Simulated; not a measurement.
Reactions of `CBCCCl`.

Gas-phase electronic energies from the program, PBE0-D4/def2-TZVP geometries. CCSD(T)/CBS is the MP2 limit (def2-TZVPP, def2-QZVPP) plus CCSD(T) − MP2 in def2-TZVPP, frozen cores. This one scheme is used for every species. Functionals use def2-TZVPP. For Ge outer-core shells are correlated without core-valence functions, which leaves a few kJ/mol of doubt a bond. Scalar relativity is left out up to krypton. Each species was taken in one conformer, which may not be the lowest. Close contacts that the SMILES don't draw, and that count in the energies: Cl···B 2.30 Å in `CBC(C)Cl`.

```json
{"reaction": "`CBCCCl` + `CCO` → `CCOCCCl` + `BC`", "HF/CBS(def2) (kJ/mol)": "66", "ωB97X-V (kJ/mol)": "75", "CCSD(T)/CBS(def2) (kJ/mol)": "80"}
{"reaction": "`CBCCCl` + `[F][AlH][F]` → `C[BH][AlH][F]` + `FCCCl`", "HF/CBS(def2) (kJ/mol)": "304", "ωB97X-V (kJ/mol)": "301", "CCSD(T)/CBS(def2) (kJ/mol)": "317"}
{"reaction": "`CBCCCl` + `CCO` → `CBOCC` + `CCCl`", "HF/CBS(def2) (kJ/mol)": "-160", "ωB97X-V (kJ/mol)": "-151", "CCSD(T)/CBS(def2) (kJ/mol)": "-151"}
{"reaction": "`CBCCCl` → `CBC(C)Cl`", "HF/CBS(def2) (kJ/mol)": "10", "ωB97X-V (kJ/mol)": "-3", "CCSD(T)/CBS(def2) (kJ/mol)": "-7"}
{"reaction": "`CBCCCl` + H₂ → `BCCCl` + CH₄", "HF/CBS(def2) (kJ/mol)": "-40", "ωB97X-V (kJ/mol)": "-17", "CCSD(T)/CBS(def2) (kJ/mol)": "-15"}
{"reaction": "`CBCCCl` + `O=C[O][GeH3]` → `CBOC=O` + `ClC[CH2][GeH3]`", "HF/CBS(def2) (kJ/mol)": "-51", "ωB97X-V (kJ/mol)": "-51", "CCSD(T)/CBS(def2) (kJ/mol)": "-58"}
```

Largest T1 diagnostic: 0.015, for `O=C[O][GeH3]`.

Wall times of runs on species here (2 to 15 atoms): PBE0-D4/def2-TZVPP single point (16 runs), 0.05 to 5.5 s each on 2 to 4 threads, plus one NVIDIA H100 GPU for one of the runs; PBE0-D4/def2-TZVP vibrational analysis (14 runs), 0.15 s to 5 min each on 2 to 4 threads, plus one NVIDIA H100 GPU for one of the runs. They ran on various AMD EPYC, Arm Neoverse and Intel Xeon processors (where recorded). Some hosts and some GPUs were shared with other jobs. The program was a development build.
